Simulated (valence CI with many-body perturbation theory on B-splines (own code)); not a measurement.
# E1 line list for Cf⁸⁵⁺

Method: configuration interaction combined with many-body perturbation theory (CI+MBPT): three valence electrons over a frozen Dirac-Fock core [Ne], radial functions for each j: 11 s, 11 p, 10 d, 8 f, 5 g, 2 h, with the one-electron correlation potential Σ1 (screened to all orders), the two-electron term Σ2, the three-electron term Σ3, Breit, model QED; selected single and double excitations, second order for the rest, scaled by the run's own slope (own B-spline code, finite nucleus).

No measured spectrum was set against this ion. As an estimate, large intervals hold to a few tenths of a per cent, small ones and those within an open d or f shell to about a per cent.

Lines 1 to 50 of 585 in falling wavelength, among levels below 501.17 Ry, chosen from the strongest by gf and those to the six lowest levels. Wavelengths and rates use the calculated energies. Electric multipoles are in the length gauge, E1 and E2 with the static RPA response of the core. Weak lines are less certain than strong ones. Lines between different terms over intervals too small for the method are left out, as are lines whose strength nearly cancels. The highest levels of a list are the least certain.

Levels are named by their leading jj configuration (3d3/2^4 stands for four electrons in 3d with j = 3/2), which in mixed levels can hold well under half, so a name can repeat and another be missing. Letters in brackets count levels of one name in rising energy.

```tsv
λ vac (nm)	Upper	Lower	A (s⁻¹)	S (a.u.) with core polarisation	S without
11.22	(3s 3p1/2 4p1/2) J=3/2	(3s 3p1/2 4s) J=3/2	1.36e+10	3.79e-02	3.80e-02
10.38	(3s^2 4p1/2) J=1/2	(3s^2 4s) J=1/2	2.91e+10	3.22e-02	3.22e-02
9.150	(3s 3p1/2 4p1/2) J=1/2 [b]	(3s 3p1/2 4s) J=3/2	3.79e+10	2.86e-02	2.87e-02
5.526	(3s 3p1/2 3p3/2) J=3/2 [a]	(3s^2 3p3/2) J=3/2	3.84e+09	1.28e-03	1.29e-03
5.383	(3p1/2 3d3/2 3d5/2) J=9/2	(3s 3d3/2 3d5/2) J=7/2 [b]	2.23e+10	1.72e-02	1.74e-02
4.985	(3s 3p1/2 3d3/2) J=3/2 [a]	(3s 3p1/2 3p3/2) J=3/2 [b]	1.46e+09	3.57e-04	3.61e-04
4.927	(3s 3p1/2 3p3/2) J=5/2	(3s^2 3p3/2) J=3/2	3.38e+10	1.20e-02	1.21e-02
4.907	(3s 3p1/2 3d5/2) J=7/2	(3s^2 3d5/2) J=5/2	4.94e+10	2.30e-02	2.33e-02
4.813	(3p1/2 3d5/2^2) J=9/2	(3s 3d5/2^2) J=7/2	6.72e+10	3.70e-02	3.74e-02
4.782	(3p1/2 3d3/2 3d5/2) J=9/2	(3s 3d3/2 3d5/2) J=7/2 [a]	3.07e+10	1.66e-02	1.68e-02
4.716	(3p1/2 3d5/2^2) J=5/2	(3s 3d5/2^2) J=3/2	5.71e+10	1.77e-02	1.80e-02
4.607	(3p1/2 3p3/2 3d5/2) J=5/2 [a]	(3s 3p3/2 3d5/2) J=3/2 [a]	4.79e+10	1.39e-02	1.40e-02
4.605	(3p1/2 3p3/2 3d3/2) J=7/2	(3s 3p3/2 3d3/2) J=7/2	3.70e+10	1.42e-02	1.44e-02
4.580	(3s 3p1/2 3d3/2) J=3/2 [a]	(3s 3p1/2 3p3/2) J=5/2	6.11e+09	1.16e-03	1.17e-03
4.567	(3s 3p1/2^2) J=1/2	(3s^2 3p1/2) J=1/2	8.73e+10	8.21e-03	8.31e-03
4.531	(3s 3p1/2 3p3/2) J=3/2 [b]	(3s^2 3p3/2) J=3/2	5.52e+10	1.01e-02	1.03e-02
4.465	(3p1/2^2 3p3/2) J=3/2	(3s 3p1/2 3p3/2) J=3/2 [b]	7.70e+10	1.35e-02	1.37e-02
4.458	(3p1/2 3d5/2^2) J=3/2	(3s 3d5/2^2) J=5/2	8.76e+10	1.53e-02	1.55e-02
4.452	(3s 3p1/2 3d3/2) J=5/2	(3s 3p1/2 3p3/2) J=3/2 [b]	2.43e+10	6.35e-03	6.42e-03
4.421	(3p1/2^2 3d5/2) J=5/2	(3s 3p1/2 3d5/2) J=3/2	6.82e+10	1.75e-02	1.77e-02
4.383	(3p1/2 3d5/2^2) J=5/2	(3s 3d5/2^2) J=5/2	6.27e+10	1.56e-02	1.58e-02
4.375	(3p1/2 3d5/2^2) J=7/2	(3s 3d5/2^2) J=9/2	8.64e+10	2.86e-02	2.89e-02
4.371	(3p1/2 3p3/2 3d5/2) J=3/2 [a]	(3s 3p3/2 3d5/2) J=5/2 [a]	8.40e+10	1.39e-02	1.40e-02
4.356	(3p1/2^2 3d5/2) J=5/2	(3s 3p1/2 3d5/2) J=5/2 [b]	7.05e+10	1.73e-02	1.75e-02
4.345	(3p1/2 3p3/2 3d3/2) J=5/2 [a]	(3s 3p3/2 3d3/2) J=5/2 [a]	6.24e+10	1.52e-02	1.53e-02
4.345	(3p1/2 3d3/2 3d5/2) J=7/2 [b]	(3s 3d3/2 3d5/2) J=9/2	7.97e+10	2.58e-02	2.61e-02
4.309	(3p1/2 3p3/2 3d5/2) J=7/2 [b]	(3s 3p3/2 3d5/2) J=7/2 [a]	4.06e+10	1.28e-02	1.30e-02
4.249	(3p1/2 3d5/2^2) J=9/2	(3s 3d5/2^2) J=9/2	5.55e+10	2.10e-02	2.13e-02
4.229	(3p1/2^2 4s) J=1/2	(3s 3p1/2 4s) J=3/2	1.66e+11	1.24e-02	1.26e-02
4.200	(3s 3p1/2 3p3/2) J=1/2	(3s^2 3p3/2) J=3/2	6.58e+10	4.81e-03	4.87e-03
4.179	(3p1/2 3p3/2^2) J=3/2	(3s 3p3/2^2) J=5/2	1.07e+11	1.55e-02	1.57e-02
4.177	(3p1/2 3p3/2 3d5/2) J=5/2 [b]	(3s 3p3/2 3d5/2) J=7/2 [a]	7.05e+10	1.52e-02	1.54e-02
4.167	(3p1/2^2 3d3/2) J=3/2	(3s 3p1/2 3d3/2) J=5/2	1.44e+11	2.06e-02	2.08e-02
4.161	(3s 3p1/2 3d3/2) J=3/2 [a]	(3s 3p1/2 3p3/2) J=3/2 [a]	2.14e+10	3.04e-03	3.08e-03
4.156	(3p1/2^2 3d3/2) J=3/2	(3p1/2^2 3p3/2) J=3/2	9.47e+10	1.34e-02	1.36e-02
4.144	(3p1/2^2 3d5/2) J=5/2	(3s 3p1/2 3d5/2) J=7/2	1.32e+11	2.78e-02	2.82e-02
4.144	(3p1/2 3p3/2 3d5/2) J=7/2 [a]	(3s 3p3/2 3d5/2) J=9/2	1.01e+11	2.84e-02	2.87e-02
4.138	(3p1/2^2 3p3/2) J=3/2	(3s 3p1/2 3p3/2) J=5/2	1.19e+11	1.67e-02	1.69e-02
4.133	(3p1/2 3p3/2 3d3/2) J=5/2 [b]	(3s 3p3/2 3d3/2) J=7/2	1.07e+11	2.23e-02	2.26e-02
4.127	(3s 3p1/2 3d3/2) J=5/2	(3s 3p1/2 3p3/2) J=5/2	1.80e+10	3.74e-03	3.78e-03
4.058	(3p1/2 3p3/2 3d5/2) J=9/2	(3s 3p3/2 3d5/2) J=9/2	7.06e+10	2.33e-02	2.36e-02
3.912	(3p1/2 3d3/2 3d5/2) J=9/2	(3p1/2 3p3/2 3d5/2) J=9/2	5.70e+10	1.68e-02	1.70e-02
3.876	(3s 3p1/2 3d3/2) J=1/2	(3s 3p1/2 3p3/2) J=3/2 [b]	5.49e+09	3.16e-04	3.21e-04
3.793	(3p1/2^2 3p3/2) J=3/2	(3s 3p1/2 3p3/2) J=3/2 [a]	1.72e+10	1.86e-03	1.88e-03
3.655	(3s 3p1/2 3d3/2) J=3/2 [b]	(3s 3p1/2 3p3/2) J=3/2 [b]	2.49e+09	2.40e-04	2.42e-04
3.605	(3s^2 3d3/2) J=3/2	(3s^2 3p3/2) J=3/2	2.51e+08	2.32e-05	2.40e-05
3.433	(3s 3p1/2 3d3/2) J=3/2 [b]	(3s 3p1/2 3p3/2) J=5/2	2.62e+10	2.09e-03	2.12e-03
3.359	(3s 3p1/2 3d3/2) J=1/2	(3s 3p1/2 3p3/2) J=3/2 [a]	1.11e+10	4.17e-04	4.21e-04
3.192	(3s 3p1/2 3d3/2) J=3/2 [b]	(3s 3p1/2 3p3/2) J=3/2 [a]	2.22e+08	1.43e-05	1.41e-05
2.266	(3p1/2 3d5/2^2) J=9/2	(3s 3d3/2 3d5/2) J=7/2 [b]	1.24e+11	7.13e-03	7.19e-03
```

Run time: the run behind this took 63 s of wall time on one thread of Arm Neoverse V1. The host was shared with other jobs.
